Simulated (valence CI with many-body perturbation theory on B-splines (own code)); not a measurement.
The numbers below are computed, except where a source is named.
## Basis-set convergence for At78+

Method: relativistic CI+MBPT: five valence electrons over a frozen Dirac-Fock core [He], a basis of 9 s, 9 p, 8 d, 6 f, 3 g, 1 h functions for each j, with the one-electron correlation potential Σ1, the two-electron term Σ2, the three-electron term Σ3, Breit, model QED; selected CI, second order for the rest, scaled by the run's own slope (own B-spline code, finite nucleus).

No measured spectrum was set against this ion. As an estimate, large intervals hold to a few tenths of a per cent, small ones and those within an open d or f shell to about a per cent. Among the levels kept, up to 2600 cm⁻¹ of a level comes from second order outside the variational space, and about a tenth of that is noise between levels of different J, which matters for small intervals.

The reference run has the lowest level (2s^2 2p1/2^2 2p3/2) J=3/2 and an ionisation energy of 22425.4 eV. Its largest variational space holds 20000 state functions.

Levels are named by their leading jj configuration (3d3/2^4 stands for four electrons in 3d with j = 3/2), which in mixed levels can hold well under half, so a name can repeat and another be missing. Letters in brackets count levels of one name in rising energy.

Changed runs:
A. basis 6 s, 6 p, 5 d, 3 f, 1 g
B. basis 5 s, 5 p, 4 d, 2 f

Excitation energies of the reference run in eV, and shifts in cm⁻¹:

```tsv
Level	Reference	A	B
(2s^2 2p1/2 2p3/2^2) J=3/2	2677.6	+243	-102
(2s^2 2p1/2 2p3/2^2) J=5/2	2700.1	+474	+430
(2s^2 2p1/2 2p3/2^2) J=1/2	2767.5	+235	+246
(2s 2p1/2^2 2p3/2^2) J=5/2	3113.4	+89	-488
(2s 2p1/2^2 2p3/2^2) J=1/2	3243.2	-71	-396
(2s 2p1/2^2 2p3/2^2) J=3/2	3244.4	+158	-38
(2s^2 2p3/2^3) J=3/2	5453.2	+449	+180
(2s 2p1/2 2p3/2^3) J=3/2 [a]	5826.5	+97	-681
(2s 2p1/2 2p3/2^3) J=5/2	5869.9	+483	+24
(2s 2p1/2 2p3/2^3) J=1/2	5955.1	+327	-99
(2s 2p1/2 2p3/2^3) J=3/2 [b]	5960.8	+445	+210
(2p1/2^2 2p3/2^3) J=3/2	6441.4	-82	-669
Ionisation energy (eV)	22425.4	+0.01	-0.084
```

Run times: 3 timed runs behind this took 15 to 29 s of wall time each, on one thread of Arm Neoverse V1. The hosts were shared with other jobs, which can slow a run.
